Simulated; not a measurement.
`[Cl][Ga]([Cl])[SeH]` + `CC(F)[TeH]` → `CC([SeH])[TeH]` + `[F][Ga]([Cl])[Cl]` at 700 K and 1 bar (redistribution).

Isolated molecules relaxed with PBE0-D4/def2-TZVP; ΔE leaves out vibrations. CCSD(T)/CBS adds triple-zeta CCSD(T) − MP2 to the extrapolated MP2 energy (def2 sets, frozen cores). def2 core potentials past Kr. For Ga, Se, Te outer-core shells are correlated without core-valence functions, which leaves a few kJ/mol of doubt a bond. Scalar relativity is left out up to krypton. One conformer a species, not always the lowest.

```json
{"species": "`[Cl][Ga]([Cl])[SeH]`", "CCSD(T)/CBS energy (Eh)": "-5244.95427", "H − E (kJ/mol)": "86.6", "S (J/(mol·K))": "443.6"}
{"species": "`CC(F)[TeH]`", "CCSD(T)/CBS energy (Eh)": "-446.61300", "H − E (kJ/mol)": "232.2", "S (J/(mol·K))": "429.3"}
{"species": "`CC([SeH])[TeH]`", "CCSD(T)/CBS energy (Eh)": "-2748.13456", "H − E (kJ/mol)": "257.1", "S (J/(mol·K))": "469.6"}
{"species": "`[F][Ga]([Cl])[Cl]`", "CCSD(T)/CBS energy (Eh)": "-2943.43698", "H − E (kJ/mol)": "60.2", "S (J/(mol·K))": "389.6"}
```

H − E and S are ideal-gas, rigid-rotor, harmonic terms from PBE0-D4/def2-TZVP, for one conformer and one mirror image of each species. 1 Eh = 2625.50 kJ/mol, R = 8.31446 J/(mol·K).

By hand: ΔE, ΔH, ΔS and ΔG.

ΔE = (-2748.13456) + (-2943.43698) − (-5244.95427) − (-446.61300) = -0.00427 Eh = -11.2 kJ/mol. Δ(H − E) = 257.1 + 60.2 − 86.6 − 232.2 = -1.5, so ΔH = -12.7 kJ/mol. ΔS = 469.6 + 389.6 − 443.6 − 429.3 = -13.7 J/(mol·K). ΔG = -12.7 − 700 × (-13.7)/1000 = -3.1 kJ/mol.

By hand: the equilibrium constant, and the temperature at which ΔG would vanish if ΔH and ΔS stayed fixed.

log₁₀ K = −ΔG/(RT ln 10) = 0.2. ΔG = 0 at ΔH/ΔS = 927 K, though so small a ΔS makes that figure unsure.

TΔS isn't small against ΔH here. The sign of ΔG lies within the doubt. A doubt of 5 kJ/mol in ΔE shifts log₁₀ K by 0.4 here. Other conformers and mirror images would add mixing entropy, several J/(mol·K) or more a flexible species. These are equilibria of isolated gas molecules and say nothing of rates. Largest T1 diagnostic: 0.012 (customary marks: 0.02 for closed shells, 0.045 for open ones).

Wall times of runs on species here (4 to 10 atoms): PBE0-D4/def2-TZVP relaxation (4 runs), 13 to 64 s each; PBE0-D4/def2-TZVP vibrational analysis (4 runs), 30 s to 4.3 min each. They ran on 2 to 4 threads of various AMD EPYC and Arm Neoverse processors. The hosts were shared with other jobs. The program was a development build.
